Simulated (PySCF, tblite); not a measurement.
Isomers of [C8H12P]+ (charge +1). Computed with GFN2-xTB (tblite): harmonic, unscaled wavenumbers at the GFN2-xTB geometry, gas phase. Against measured fundamentals such values can be off by several per cent, at times by over 20. Modes of hydrogen on phosphorus can be 10 to 20 % off. One conformer each.

Electronic energies: PBE0/pcSseg-1 single points on the GFN2-xTB geometries (PySCF, gas phase).

| SMILES | electronic energy, lowest = 0 (kJ/mol) |
| --- | --- |
| C=C[C@H]1C=C[P@H+](C)C=C1 | 142.4 |
| CC#C[P+](C)(C)C#CC | 241.0 |
| C[PH2+]Cc1ccccc1 | 0.0 |
| C#C[P@@H+](C)C1=CCCC1 | 222.5 |

**Question.** How do GFN2-xTB zero-point energies change the relative energies?

**Answer.** 
```json
{"SMILES": "C[PH2+]Cc1ccccc1", "ZPE (kJ/mol)": "445.1", "of it from modes above 1550 cm⁻¹": "229.5", "electronic (kJ/mol)": "0.0", "with ZPE, lowest = 0 (kJ/mol)": "0.0", "lowest mode (cm⁻¹)": "16i", "rings": "1"}
{"SMILES": "C=C[C@H]1C=C[P@H+](C)C=C1", "ZPE (kJ/mol)": "445.0", "of it from modes above 1550 cm⁻¹": "243.9", "electronic (kJ/mol)": "142.4", "with ZPE, lowest = 0 (kJ/mol)": "142.4", "lowest mode (cm⁻¹)": "33", "rings": "1"}
{"SMILES": "C#C[P@@H+](C)C1=CCCC1", "ZPE (kJ/mol)": "446.5", "of it from modes above 1550 cm⁻¹": "236.7", "electronic (kJ/mol)": "222.5", "with ZPE, lowest = 0 (kJ/mol)": "223.9", "lowest mode (cm⁻¹)": "39", "rings": "1"}
{"SMILES": "CC#C[P+](C)(C)C#CC", "ZPE (kJ/mol)": "436.4", "of it from modes above 1550 cm⁻¹": "243.5", "electronic (kJ/mol)": "241.0", "with ZPE, lowest = 0 (kJ/mol)": "232.3", "lowest mode (cm⁻¹)": "10i", "rings": "0"}
```

The zero-point energies span 10.1 kJ/mol, from `CC#C[P+](C)(C)C#CC` to `C#C[P@@H+](C)C1=CCCC1`. Slightly imaginary modes are left out of the zero-point energy: `C[PH2+]Cc1ccccc1` 15.5i cm⁻¹ and `CC#C[P+](C)(C)C#CC` 10.3i cm⁻¹. The order is unchanged.

**Question.** And how do the electronic energies of GFN2-xTB itself compare?

**Answer.** `C[PH2+]Cc1ccccc1` 0.0; `C=C[C@H]1C=C[P@H+](C)C=C1` 139.5; `C#C[P@@H+](C)C1=CCCC1` 175.3; `CC#C[P+](C)(C)C#CC` 210.1 kJ/mol, lowest = 0. Against the energies above, taken from the same isomer `C[PH2+]Cc1ccccc1`, the largest difference is 47.2 kJ/mol.

Wall times with 21 atoms in the input, where recorded: PBE0/pcSseg-1 NMR shielding in PySCF (4 runs), 44 to 75 s each. They ran on one thread of Arm Neoverse V1 (where recorded). The times give a sense of scale. Some hosts were shared with other jobs, which can slow a run.
